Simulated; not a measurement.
Starting geometry of a relaxation: C3H9Ga (intended: SMILES CC[CH2][GaH2]), positions of C1 and Ga4 exchanged.

```xyz
13

C      1.6601    -0.5880    -0.7666
C     -1.0018    -0.2716     0.2066
C      0.3119    -0.7699     0.7106
Ga    -0.9699     1.1719    -0.2249
H     -1.9815     1.3742    -0.6570
H     -0.7395     1.8751     0.5856
H     -0.2809     1.3131    -1.1028
H     -1.2914    -0.8778    -0.6693
H     -1.7211    -0.3391     1.0442
H      0.6591    -0.3346     1.6454
H      0.1999    -1.8732     0.8465
H      2.2968     0.9661    -0.8324
H      2.8582    -1.6461    -0.7860
```
Charge 0, spin multiplicity 1.

Question: What does the optimisation end at, by PBE0/def2-TZVP, restricted?

Answer: After 26 energy evaluations the energy has fallen by 595.0 kcal/mol and it is the intended molecule with like atoms exchanged. Against the start: No longer counted as bonds: Ga4–H7 (1.12 → 3.02 Å). Newly counted as bonds: C1–C3 (2.01 → 1.52 Å), C1–H7 (2.74 → 1.10 Å), C1–H12 (1.68 → 1.09 Å), C1–H13 (1.60 → 1.09 Å). The end point (C1): minimum.

Final geometry:
```xyz
13

C      1.4913    -0.2473    -0.5181
C     -0.9239    -0.4980     0.2060
C      0.5414    -0.6653     0.5918
Ga    -1.5235     1.3606    -0.1019
H     -2.8800     1.6540    -0.8471
H     -0.6793     2.5759     0.4441
H      1.3653     0.8120    -0.7686
H     -1.1591    -1.0905    -0.6859
H     -1.5811    -0.8936     0.9926
H      0.7592    -0.0790     1.4914
H      0.7427    -1.7102     0.8581
H      2.5362    -0.3919    -0.2340
H      1.3104    -0.8265    -1.4285
```

Another start of this set ends 7.48 kcal/mol lower at this level (C[CH2][GaH][CH3]; Cs). Bonds are judged by distance (1.2 times the sum of covalent radii, 1.32 for bridging hydrogen, 1.5 where pieces are held stiffly; atoms across a flat four-ring of two O, N, S or halogen bridges, and doubly bridged s-block atoms, are not joined).
